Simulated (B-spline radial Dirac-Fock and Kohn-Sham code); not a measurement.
## Binding energies of Fr⁷⁷⁺

System: the Fr⁷⁷⁺ ion, configuration 1s2 2s2 2p6; nuclear rms radius 5.6951 fm (A = 223).

The run's input, task.json:

```json
{"items": [{
  "Z": 87,
  "q": 77,
  "cfg": [[1, 0, 2], [2, 0, 2], [2, 1, 6]],
  "A": 223,
  "rrms": 5.6951,
  "do": ["binding"]
}]}
```

Run with: `python xray_run.py task.json out`

Method: ΔSCF Dirac-Fock with Breit, self-energy and vacuum polarisation, finite nucleus, configuration average. Computed with a radial atomic solver. Correlation and solid-state effects are left out. Energies are counted from the vacuum level.

All terms are in eV, carry their sign (relaxation lowers the binding energy) and add up to the binding energy; ⟨r⟩ is the mean radius of the orbital in the initial state.

```csv
subshell,−ε (Koopmans),relaxation,Breit,self-energy,vacuum polarisation,binding energy,⟨r⟩ (bohr)
1s,109566.9,-26.62,-376.31,-274.90,63.36,108952.4,0.015
2s,26014.0,-3.00,-44.20,-45.21,9.90,25931.4,0.061
2p1/2,25391.5,-5.09,-75.17,-3.74,1.06,25308.6,0.049
2p3/2,22378.4,-3.13,-39.19,-4.89,-0.17,22331.0,0.058
```

For the deepest level, K (1s), the Breit terms make up -0.345 % of the binding energy, QED -0.194 % and orbital relaxation -0.024 %.

Going to the tabulated ground configuration of the next ion removes an electron from L3 (2p3/2), computed at 22331.0 eV. NIST lists 22330 ± 120 eV as the ionisation energy of this species (theoretical), -1.01 eV from the computed value, within the stated uncertainty.
